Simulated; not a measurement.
These are the eigenvalues of the occupied orbitals of an atom or ion with whole-number occupations (eV). Method: scalar-relativistic Kohn-Sham, BLYP, spin-polarised, spherical densities, finite nucleus; Fermi nuclear charge, rms radius of each element as measured or else 0.836 A^(1/3) + 0.57 fm; computed with a radial shooting solver on a logarithmic mesh with Libxc functionals.

1s up: -140335.2
1s down: -140323.9
2s up: -33131.65
2s down: -33123.14
2p up: -28491.33
2p down: -28479.75
3s up: -13356.76
3s down: -13318.38
3p up: -12024.79

Which element is it, and in what charge state? The configuration may be excited. Open shells, if any, are filled with parallel spins first.

Answer. Z = 97, berkelium, charge +83: Bk83+ in [Ne] 3s2 3p2. The list shows which subshells hold electrons but not how many an open one holds; the 1s level, -5157.2 hartree, gives Z - s = 101.6 by -(Z - s)^2/2, which with screening and relativity narrows Z to a few neighbours, and the depths of the outer levels then fix element, charge and occupations together.

Time and hardware: the run behind this took 0.11 s on one thread (processor not recorded).
